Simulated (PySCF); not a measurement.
CH10OSi4, SMILES [Si@@H]1([SiH3])[SiH2]CO[SiH2]1. Heavy atoms are numbered as in [SiH3:1][Si@@H:2]1[SiH2:3][CH2:4][O:5][SiH2:6]1. Hydrogens are named by the atom that carries them.

Geometry: PBE0-D3(BJ)/def2-SVP. The structure was generated by enumeration; whether it is a known compound was not checked. The values are those of a single conformer.

Computed with CAM-B3LYP/def2-TZVP (PySCF).

ESP charges are fitted to the potential on shells at 1.4 to 2.0 van der Waals radii. Atomic charges (e), one atom of each kind:

```
atom        ESP fit    IAO  meta-Löwdin  Mulliken      Löwdin
----------  -------  -----  -----------  --------  ----------
Si1 (SiH3)     0.08   0.36         0.27      0.11  (withheld)
Si2 (SiH)      0.07  -0.03        -0.03     -0.04  (withheld)
Si3 (SiH2)     0.21   0.50         0.39      0.17        0.20
C4 (CH2)      -0.16  -0.31        -0.21     -0.17       -0.47
O5            -0.32  -0.65        -0.62     -0.37  (withheld)
Si6 (SiH2)     0.34   0.77         0.66      0.34  (withheld)
H on Si1      -0.04  -0.11        -0.08     -0.03       -0.04
H on Si2      -0.06  -0.08        -0.06     -0.02       -0.02
H on Si3      -0.06  -0.12        -0.09     -0.03       -0.03
H on C4        0.11   0.13         0.10      0.12  (withheld)
H on Si6      -0.08  -0.15        -0.12     -0.06       -0.04
```

**Question.** Fill in the missing entries. (Estimate from the structure and the level; the computed values follow.)

**Answer.** 
- Si1 (SiH3), Löwdin: 0.12
- Si2 (SiH), Löwdin: 0.00
- O5, Löwdin: 0.05
- Si6 (SiH2), Löwdin: 0.11
- H on C4, Löwdin: 0.12

Computed Mayer and Wiberg (Löwdin basis) orders of the bonds:
```
bond     Mayer  Wiberg
-------  -----  ------
Si1–Si2   0.95    1.15
Si2–Si3   0.94    1.05
Si3–C4    0.95    1.12
C4–O5     0.94    1.50
Si2–Si6   0.92    1.04
O5–Si6    1.11    1.50
```
